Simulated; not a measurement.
Effect of the nuclear size on neutral radium, [Rn] 7s2. Method: Dirac Kohn-Sham, exchange-only LDA, spin-unpolarised, spherical densities, finite nucleus; Fermi nuclear charge, rms radius 5.7211 fm; computed with a radial shooting solver on a logarithmic mesh with Libxc functionals. The rms radius is varied about that value; shifts are against it.

rms radius (fm)	total energy shift (eV)	density at nucleus (e/bohr^3)	1s1/2 shift (meV)	2s1/2 shift (meV)	5p1/2 shift (meV)	6s1/2 shift (meV)	6p1/2 shift (meV)	7s1/2 shift (meV)	7p1/2 (empty) shift (meV)
4.8515	-69.3	4.802e+06	-27200	-4380	0.658	-9.69	1.56	-0.446	0.447
5.5037	-17.9	4.503e+06	-7000	-1130	0.167	-2.50	0.401	-0.115	0.115
5.7211	0	4.415e+06	0.000	0.000	0.000	0.000	0.000	0.000	0.000
5.9499	19.2	4.328e+06	7510	1210	-0.177	2.68	-0.430	0.123	-0.123
7.0026	112	3.981e+06	43900	7070	-1.01	15.6	-2.51	0.719	-0.720

Slopes of the eigenvalues against <r^2> in GHz/fm^2, as finite differences over the two radii next to the reference (eigenvalue slopes, not the field-shift constants of lines): 1s1/2 686000, 2s1/2 111000, 5p1/2 -16.3, 6s1/2 245, 6p1/2 -39.3, 7s1/2 11.3, 7p1/2 (empty) -11.3.

Run times: 5 timed runs behind this took 0.17 s of wall time each, on one thread (processor not recorded).
